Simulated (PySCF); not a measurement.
H$_{4}$F$_{2}$Ga$_{2}$, singlet, at a GFN2-xTB geometry (such geometries of metal compounds can be far from the true shape).

The PySCF input:
```python
from pyscf import gto, scf, dft

mol = gto.Mole()
mol.atom = '''
    Ga    1.564462    0.013201    0.000685
    Ga   -1.564462   -0.013201   -0.000685
    F    -0.010477    1.241196    0.009028
    H     2.158458    0.007958    1.410900
    H     2.159519    0.028478   -1.409009
    F     0.010477   -1.241196   -0.009028
    H    -2.159519   -0.028478    1.409009
    H    -2.158458   -0.007958   -1.410900
'''
mol.basis = 'sto-3g'
mol.charge = 0
mol.spin = 0
mol.verbose = 4
mol.symmetry = True
mol.build()

mf = dft.RKS(mol)
mf.xc = 'pbe0'
mf.kernel()
mf.analyze()
```

Problem. What does this run give for the nuclear repulsion energy, total energy, number of basis functions, HOMO energy?

Solution. 
The nuclear repulsion energy comes out as 548.9963 Eh, the total energy comes out as -4003.1239 Eh and the number of basis functions is 50. The HOMO energy is -2.01 eV. This value is an artefact of the minimal STO-3G basis, which puts the filled Ga 3d levels far too high, above the bonding levels; it says nothing about the real molecule's ionisation.
